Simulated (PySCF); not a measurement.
## Field gradients at the hydrogen positions

C6H10FPSi.
Geometry (GFN2-xTB, Å), atoms numbered from 1 in this order:
```xyz
19
C6H10FPSi angstrom
C      2.3028   -1.1807    0.1883
C      1.3053   -0.0758    0.2860
C      1.5898    1.2025    0.6102
F      2.8214    1.6422    0.9333
P      0.1216    2.2480    0.7801
C     -0.8635    0.8715    0.1177
Si    -2.7127    1.0537   -0.1792
C     -0.1085   -0.2484   -0.0044
C     -0.6234   -1.5830   -0.4273
H      2.3176   -1.5944   -0.8196
H      2.0446   -1.9834    0.8786
H      3.2968   -0.8139    0.4327
H      0.2769    2.9303   -0.4309
H     -3.0234    0.6446   -1.5533
H     -3.4587    0.2140    0.7624
H     -3.0566    2.4617    0.0150
H     -1.6893   -1.5382   -0.6317
H     -0.4467   -2.3184    0.3575
H     -0.1039   -1.9231   -1.3229
```

Level: PBE0/pcSseg-1 (PySCF, non-relativistic); Q(2H) = 0.00286 b; rigid geometry, the same for H and D, with no vibrational averaging.

Problem. Rank these positions by the coupling χzz of a deuteron there, largest first.
A. H11 (methyl hydrogen)
B. H13 (hydrogen on phosphorus)
C. H15 (Si–H hydrogen)

Solution. A (209 kHz), B (134 kHz), C (109 kHz).

Problem. What are Vzz, η and χzz (234.96 MHz × Q × Vzz) at all hydrogens?

Solution. 
| atom | bonded to | bond length (Å) | Vzz (au) | η | χzz (kHz) |
| --- | --- | --- | --- | --- | --- |
| H10 | C1 | 1.090 | 0.3109 | 0.02 | 209 |
| H11 | C1 | 1.090 | 0.3107 | 0.02 | 209 |
| H12 | C1 | 1.087 | 0.3112 | 0.03 | 209 |
| H13 | P5 | 1.399 | 0.1998 | 0.09 | 134 |
| H14 | Si7 | 1.467 | 0.1609 | 0.02 | 108 |
| H15 | Si7 | 1.466 | 0.1620 | 0.01 | 109 |
| H16 | Si7 | 1.462 | 0.1630 | 0.02 | 110 |
| H17 | C9 | 1.086 | 0.3155 | 0.05 | 212 |
| H18 | C9 | 1.090 | 0.3100 | 0.02 | 208 |
| H19 | C9 | 1.090 | 0.3102 | 0.02 | 208 |

Problem. Average by the element that carries the hydrogen.

Solution. on C: 209 kHz over 6 positions, mean bond length 1.089 Å; on P: 134 kHz over 1 position, mean bond length 1.399 Å; on Si: 109 kHz over 3 positions, mean bond length 1.465 Å.

Problem. A static deuteron (I = 1) shows a doublet split by (3/2)χ, (3/4)χ(1 + η) and (3/4)χ(1 − η) with the field along z, y and x of the gradient. What are these for H18?

Solution. With |χ| = 208.3 kHz and η = 0.022: 312, 160 and 153 kHz, to first order and without motion.

Isolated species at its GFN2-xTB geometry, gas phase. GFN2-xTB bond lengths can be off by several hundredths of an ångström, more for odd bonds, and the gradients follow them. These gradients aren't converged with respect to the basis.

These values come from a run that also computed NMR shieldings. The run took about 2 min of CPU time (one thread, shared machine).
